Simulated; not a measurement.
All-electron atom: Fm XV in [Hg] 5f(5/2: 4, 7/2: 0) 6p(1/2: 2, 3/2: 0) (not the ground configuration).

Method: Dirac Kohn-Sham, PBE, spin-unpolarised, spherical densities, finite nucleus; Fermi nuclear charge, rms radius 5.89 fm (estimated from 0.836 A^(1/3) + 0.57 fm); computed with a radial shooting solver on a logarithmic mesh with Libxc functionals.

Energy parts (Ry):
| part | energy |
|---|---|
| total | -69649.8760 |
| kinetic | 89685.3942 |
| electron-nucleus | -182155.5091 |
| Hartree | 23919.9687 |
| exchange-correlation | -1099.7297 |

Orbitals (lengths in bohr, moments of r in powers of bohr; <r^-3> diverges for s and p1/2; r(90%) holds 90 % of the orbital's charge):
orbital  occ.  eigenvalue (Ry)      <r>  r(90%)  <r^-3>  <1/r>
1s1/2       2        -10466.85  0.01201  0.0225       -  143.4
2s1/2       2        -2035.861  0.04948  0.0789       -  37.02
2p1/2       2        -1972.627  0.03950  0.0677       -  37.10
2p3/2       4        -1542.978  0.05089  0.0828   48050  25.12
3s1/2       2        -542.1574   0.1294   0.192       -  13.32
3p1/2       2        -512.5314   0.1208   0.184       -  13.26
3p3/2       4        -411.3823   0.1412   0.212   12370  10.07
3d3/2       4        -364.6766   0.1211   0.188    2220  9.977
3d5/2       6        -345.2435   0.1270   0.196    1619  9.396
4s1/2       2        -159.1116   0.2790   0.400       -  5.722
4p1/2       2        -145.2718   0.2758   0.400       -  5.619
4p3/2       4        -117.7571   0.3144   0.454    3428  4.530
4d3/2       4        -95.88481   0.3080   0.455   588.4  4.358
4d5/2       6        -90.99384   0.3190   0.470   416.3  4.153
4f5/2       6        -62.20842   0.3013   0.462   108.2  3.917
4f7/2       8        -60.84596   0.3066   0.470   100.1  3.841
5s1/2       2        -51.42851   0.5631   0.792       -  2.619
5p1/2       2        -45.65040   0.5782   0.819       -  2.514
5p3/2       4        -38.31330   0.6534   0.924   917.7  2.109
5d3/2       4        -29.70584   0.7014    1.01   140.0  1.917
5d5/2       6        -28.55938   0.7241    1.04   98.29  1.841
5f5/2       4        -18.56182   0.8479    1.25   18.86  1.516
5f7/2       0        -18.33001   0.8597    1.27   17.40  1.492
6s1/2       2        -21.27171    1.092    1.52       -  1.268
6p1/2       2        -19.08999    1.150    1.60       -  1.195
6p3/2       0        -17.05529    1.276    1.77   260.6  1.046

The highest occupied level is 5f5/2 at -252.55 eV. The density falls to 0.001 e/bohr^3 at r = 2.27 bohr. The electron density at the nucleus is 1.218e+07 e/bohr^3.

Timing: the calculation behind this needed 0.24 s on one thread (processor not recorded).
